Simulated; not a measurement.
A made-up structure of CH2BF2 (charge -1), closed shell:

C1  (-0.478, 0.702, -0.279)
B2  (0.390, -0.572, 0.228)
F3  (0.418, -1.123, 1.680)
F4  (1.325, -1.437, -0.661)
H5  (-0.459, 1.088, -1.435)
H6  (-1.196, 1.343, 0.467)
(Å)

It is relaxed with PBE-D4/def2-SVPD and then PBE0-D4/def2-TZVPD. Atoms count as bonded within 1.22 times the sum of their covalent radii (H–H: 0.88 Å). The end point is not checked to be a true minimum.

Question: Does its bonding change? (Judge from chemistry; the calculation decides.)

Answer: The calculation gives: No: no bond forms or breaks.

Where it ends: The first stage lowers the energy by 1.30 eV in 6 steps. It ends as CH₂BF₂ ([CH2][B]([F])[F]), total charge -1:
C1  (-0.426, 0.626, -0.249)
B2  (0.348, -0.511, 0.203)
F3  (0.373, -1.003, 1.500)
F4  (1.183, -1.283, -0.590)
H5  (-0.410, 0.971, -1.281)
H6  (-1.068, 1.199, 0.417)
(Å)

Labels in which every atom is bracketed show which atoms are joined, not bond orders.

For scale, one of the runs: PBE0-D4/def2-TZVPD relaxation, 172 basis functions, launched by `dft run in.yaml --threads 2 --pin off --events-out ev --progress --plain --max-ram 4352MiB`. Hardware: 2 CPU threads of an Arm Neoverse V2, shared host. Wall time about 20 s.
